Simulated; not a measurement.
`ClC1B[SiH2][SiH2]1`, charge 0, multiplicity 1.

(1) Give a relaxed structure at PBE0-D4/def2-TZVP. (Best estimate.)

## Answers

(1) Computed: 
Z-matrix (Å, degrees):
```
Si
Si 1 2.368
B 1 2.285 2 50.1
C 1 1.978 2 83.2 3 27.1
H 1 1.478 2 123.3 3 -87.0
H 1 1.482 2 113.2 3 131.8
H 2 1.484 1 106.2 3 -118.6
H 2 1.479 1 121.7 3 110.0
H 3 1.198 1 110.9 2 -111.4
Cl 4 1.763 1 119.7 2 -153.2
H 4 1.091 1 101.3 2 86.9
```
This is one stationary point; other conformers may exist.

Wall-clock time of a run on this molecule: PBE0-D4/def2-TZVP vibrational analysis, 3.8 min. It ran on 4 threads (processor not recorded). Development build of the program.
